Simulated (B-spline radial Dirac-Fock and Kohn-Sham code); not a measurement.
## Two-hole binding energies of Fm⁶⁵⁺

System: Fm⁶⁵⁺, [Ar] 3d10 4s2 4p5.

The run's input, task.json:

```json
{"items": [{
  "Z": 100,
  "q": 65,
  "cfg": [[1, 0, 2], [2, 0, 2], [2, 1, 6], [3, 0, 2], [3, 1, 6], [3, 2, 10], [4, 0, 2], [4, 1, 5]],
  "A": 257,
  "rrms": 5.8852,
  "do": ["binding", "quiet", "double"]
}]}
```

Command: `python xray_run.py task.json out`

Method: relaxed Dirac-Fock hole states (ΔSCF) with Breit and QED corrections and a finite nucleus. Computed with a B-spline atomic structure program. U is the two-hole binding energy less the two single-hole energies, the effective repulsion of the holes after relaxation. Each two-hole energy is an average over J within one jj subconfiguration.

| holes | E(a) (eV) | E(b) (eV) | E(ab) (eV) | U (eV) |
| --- | --- | --- | --- | --- |
| 1s⁻¹ 2p1/2⁻¹ | 146060.2 | 30756.1 | 177657.6 | 841.4 |
| 1s⁻¹ 3p1/2⁻¹ | 146060.2 | 10716.8 | 157088.0 | 311.0 |
| 1s⁻¹ 3d3/2⁻¹ | 146060.2 | 8678.9 | 154983.2 | 244.1 |
| 1s⁻¹ 3d5/2⁻¹ | 146060.2 | 8404.1 | 154695.0 | 230.6 |
| 2s⁻¹ 2p1/2⁻¹ | 31687.6 | 30756.1 | 62895.7 | 452.1 |
| 2s⁻¹ 3p1/2⁻¹ | 31687.6 | 10716.8 | 42647.4 | 243.1 |
| 2p1/2⁻¹ 3s⁻¹ | 30756.1 | 11127.9 | 42117.8 | 233.9 |
| 2s⁻¹ 3d5/2⁻¹ | 31687.6 | 8404.1 | ? | ? |
| 2p1/2⁻¹ 3d3/2⁻¹ | 30756.1 | 8678.9 | 39672.0 | 237.1 |
| 2p1/2⁻¹ 3d5/2⁻¹ | 30756.1 | 8404.1 | 39390.7 | 230.5 |
| 3p1/2⁻² | 10716.8 | 10716.8 | 21628.3 | 194.6 |
| 3d3/2⁻² | 8678.9 | 8678.9 | 17546.9 | 189.2 |
| 3d3/2⁻¹ 3d5/2⁻¹ | 8678.9 | 8404.1 | 17269.8 | 186.8 |
| 3d5/2⁻² | 8404.1 | 8404.1 | 16990.7 | 182.4 |

Question: Give the missing two-hole energy and U.

Answer: E(ab) = 40317.5 eV and U = 225.8 eV.
